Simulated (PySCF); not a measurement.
BeH₂O. Atoms are numbered in the order given.

```xyz
4

Be    -0.0301     0.8599     0.0000
H     -0.0650     2.1851     0.0000
O      0.0766    -0.5354     0.0000
H     -0.4278    -1.3414     0.0000
```

Geometry optimised at B3LYP-D3(BJ)/def2-TZVPD.

Calculation: PySCF with HF/def2-TZVPD.

Mulliken values depend strongly on the basis, most of all with diffuse functions as here. ESP charges are fitted to the potential on shells at 1.4 to 2.0 van der Waals radii. Atomic charges (e):

```tsv
atom	Mulliken	ESP fit	meta-Löwdin	IAO
Be1	0.19	0.74	1.28	___
H2	-0.08	-0.34	-0.48	___
O3	-0.47	-0.82	-1.17	___
H4	0.37	0.41	0.37	___
```

Problem. What belongs in the gaps? (Estimate from the structure and the level; the computed values follow.)

Solution. 
- Be1, IAO: 1.42
- H2, IAO: -0.56
- O3, IAO: -1.25
- H4, IAO: 0.39
